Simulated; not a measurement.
`[CH3][Y]([CH3])[NH2]` + H–F → `[CH3][Y]([NH2])[F]` + CH₄  (ligand exchange at a Y–C bond)

Isolated molecules relaxed with PBE0-D4/def2-TZVP; ΔE leaves out vibrations. CBS: MP2 limit from def2 TZ/QZ plus the TZ coupled-cluster correction, frozen cores. This one scheme is used for every species. Functionals use def2-TZVPP. B3LYP here is the variant with VWN-RPA as its local correlation; programs differ in this. HSE06 is defined as in plane-wave codes. Elements past krypton have def2 core potentials. For Y outer-core shells are correlated without core-valence functions, which leaves a few kJ/mol of doubt a bond. Each species was taken in one conformer, which may not be the lowest.

| level | ΔE (eV) | difference from CCSD(T)/CBS |
| --- | --- | --- |
| PBE-D4 | -2.74 | -0.03 |
| BLYP-D4 | -2.85 | -0.14 |
| r2SCAN-D4 | -2.82 | -0.11 |
| B97M-V | -2.85 | -0.14 |
| B3LYP-D4 | -2.83 | -0.12 |
| r2SCANh-D4 | -2.80 | -0.09 |
| ωB97X-V | -2.84 | -0.13 |
| PBE0 | -2.74 | -0.03 |
| HSE06 | -2.73 | -0.02 |
| HF/def2-SVP | -3.11 | -0.40 |
| CCSD(T)/def2-SVP | -3.08 | -0.37 |
| MP2/def2-TZVPP | -2.70 | 0.01 |
| SCS-MP2/def2-TZVPP | -2.75 | -0.04 |
| HF/def2-QZVPP | -2.92 | -0.21 |
| SCS-MP2/def2-QZVPP | -2.78 | -0.07 |
| MP2/CBS(def2) | -2.73 | -0.02 |
| CCSD(T)/CBS | -2.71 | 0 |

Largest T1 diagnostic among the species: 0.013.

From r2SCAN to r2SCAN0 (25 % exact exchange), in def2-TZVPP and without D4, ΔE moves by +0.05 eV. At CCSD(T), def2-SVP lies −0.37 eV from the extrapolated value and def2-TZVPP +0.03 eV.

CCSD(T)/CBS has its own doubt, a few kJ/mol and more with outer-core shells, so smaller differences from it don't rank the levels.

Wall times of runs on species here (2 to 12 atoms): BLYP-D4/def2-TZVPP single point (4 runs), 0.15 to 2.5 s each; r2SCANh-D4/def2-TZVPP single point (4 runs), 0.45 to 5.5 s each; B97M-V/def2-TZVPP single point (4 runs), 0.45 to 11 s each; CCSD(T)/def2-TZVPP single point (4 runs), 0.25 s to 3.8 min each. They ran on 2 to 4 threads of Arm Neoverse V1 (where recorded). Some hosts were shared with other jobs. The program was a development build.
